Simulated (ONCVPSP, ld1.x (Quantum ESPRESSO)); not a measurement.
## Hardness and transferability of assorted potentials

Generated with ld1.x 7.5 (TM, RRKJ, ultrasoft, PAW), atompaw 4.2 or ONCVPSP 4.0.1. The cutoff is in Ry: for ld1.x and atompaw files where the sum of valence levels is converged to 10 mRy in a Bessel basis, for ONCV files where the hardest occupied wave has 1 mHa per electron of residual kinetic energy. The error is the largest all-electron minus pseudo excitation energy over each file’s own test configurations (ionisations up to +4, promotions, holes and added fractions of an electron), all of which were solved. The labels leave out finer settings (local radius, basis sizes, second energies), which also bear on the numbers. Spin-polarised tests are not counted. The rows are a selection from randomly drawn settings: files with unsolved tests, undetermined cutoffs or missed reference levels are left out.

A true bound ghost makes a file unfit for plane-wave use even where its test errors are small: the radial tests pick states by their node count and pass the ghost by.

| element | potential | cutoff (Ry) | largest error (meV) | bound ghosts |
| --- | --- | --- | --- | --- |
| Ne | PAW, Wu–Cohen, non-relativistic, rc 0.50/1.10 (sp), local smoothed, core correction yes, reference 2s2 2p6 | 160 | -207 | none |
| Ne | ONCV, PBE, scalar-relativistic, rc 0.65/0.80/0.70 (spd), local smoothed, core correction yes, reference 2s2 2p4.5, qcut 10.4/19.1/15.6, projectors 2/2/2 | 273 | +12 | none |
| Lu | ONCV, PBEsol, scalar-relativistic, rc 1.80/2.25/2.70/0.85 (spdf), local smoothed, core correction no, reference 4f13.5 5s2 5p6 5d1.5 6s2, qcut 7.5/7.6/6.9/21.1, projectors 2/2/3/2 | 368 | -42 | s |
| Hf | ONCV, PBEsol, scalar-relativistic, rc 2.10/1.80/2.15 (spd), local smoothed, core correction yes, reference 5s2 5p6 5d2 6s1 6p1, qcut 6.6/9.6/4.1, projectors 2/2/1 | 52 | +3.3 | none |
| Po | ONCV, LDA (Perdew-Wang 92), fully relativistic, rc 1.05/1.25/1.70 (spd), local smoothed, core correction yes, reference 5s2 5p6 5d10 6s2 6p3, qcut 8.9/8.5/7.5, projectors 2/2/1 | 116 | -69 | none |
| No | ONCV, PBEsol, scalar-relativistic, rc 2.20/2.00/2.35/1.25 (spdf), local f, core correction yes, reference 5f14 6s2 6p6 7s1.5, qcut 4.4/7.3/4.2/14.9, projectors 2/2/2/0 | 166 | +70 | s, p |

(1) Fill in the row for Te: ONCV, PBE, scalar-relativistic, rc 1.90/2.15/1.95 (spd), local smoothed, core correction yes, reference 5s2 5p4, qcut 3.1/4/5.7, projectors 2/1/1.

(2) Fill in the row for Pa: ONCV, PBE, scalar-relativistic, rc 2.10/1.90/4.00/1.70 (spdf), local smoothed, core correction yes, reference 5f2 6s2 6p6 6d1 7s1.5, qcut 4.5/3.5/4.4/9.6, projectors 2/2/2/3.

## Answers

(1) cutoff 45 Ry, largest error -482 meV, bound ghosts: none.

(2) cutoff 85 Ry, largest error -8.2 meV, bound ghosts: none.

Timing: 8 timed runs behind this took 1.9 to 17 s of wall time each (median 9.1 s), on one thread (processor not recorded).
